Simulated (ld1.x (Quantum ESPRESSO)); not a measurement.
Pseudopotential generation for Pm: PAW, PBEsol, fully relativistic.

ld1.x (Quantum ESPRESSO) 7.5 input, shortened:

```
&input
   title='Pm', zed=61., rel=2, dft='PBESOL', iswitch=3,
   config='[Xe] 4f5 5d0.5 6s1.5 6p0', rel_dist='average'
 /
 &inputp
   pseudotype=3, lpaw=.true., tm=.true., lloc=-1, rcloc=1.65,
   nlcc=.false.,
   which_augfun='PSQ', rmatch_augfun_nc=.true.
 /
8
6S  1  0   1.50   0.00  3.50  3.85  0.0
6S  1  0   0.00   0.55  3.50  3.85  0.0
6P  2  1   0.00   0.00  3.05  3.40  0.0
6P  2  1   0.00   5.15  3.05  3.40  0.0
5D  3  2   0.50   0.00  4.10  4.45  0.0
5D  3  2   0.00   2.95  4.10  4.45  0.0
4F  4  3   5.00   0.00  1.10  1.50  0.0
4F  4  3   0.00   2.10  1.10  1.50  0.0
 &test
   configts(1)='4f5 5d0.5 6s1.5 6p0'
 /
```

Open shells are filled in proportion to 2j + 1 (rel_dist='average').

All-electron outer shells of the reference configuration (PBEsol, scalar-relativistic, ld1.x):

```tsv
shell	level (eV)	outermost node (bohr)	outermost maximum (bohr)
5s	-41.25	0.70	1.29
5p	-22.08	0.75	1.46
6s	-3.34	1.74	3.77
4f	-1.59	–	0.64
5d	-1.47	0.86	2.23
6p	-1.10	2.11	5.15
```

Q: Does the generator finish with these settings?

A: No. ld1.x (Quantum ESPRESSO) 7.5 stopped with "new_paw_hamiltonian: negative rho": the pseudo-density turned negative during the self-consistent test, most likely because a state had been found with a wrong node count and its wave set to zero before. Before that it printed "Warning: n=1, l=0 expected 0 nodes, found 1".

Time and hardware: the calculation behind this lasted 3.2 s of wall time on one thread (processor not recorded).
